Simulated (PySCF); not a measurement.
Species: CH3BO, charge 1, multiplicity 2. SMILES of the parent species: B.[C-]#[O+]
Geometry from a B3LYP-D3(BJ)/def2-TZVP (unnamed code) optimisation:
```
B
H 1 1.1724
C 1 1.5183 2 125.24
O 3 1.1182 2 153.20 1 180.00
H 1 1.3132 2 119.93 3 -156.14
H 5 0.9205 1 69.48 2 -102.44
```
Charge +1, spin multiplicity 2.

Dispersion corrections to the total energy (kcal/mol) from the dftd3 and dftd4 libraries through PySCF: D3(BJ) without and D4 with the three-body term, each with the damping fitted for the functional named.

```csv
functional,D3(BJ),D4
PBE,___,-1.13
PW6B95,-0.74,-1.02
B2PLYP,-1.27,-0.78
TPSSh,-1.84,-1.38
PBE0,-1.37,-0.93
LC-wPBE,-1.46,___
HF,-15.47,___
```

**Question.** Some entries are withheld; supply them.

**Answer.** 
- PBE, D3(BJ): -1.64
- LC-wPBE, D4: -1.25
- HF, D4: -4.57
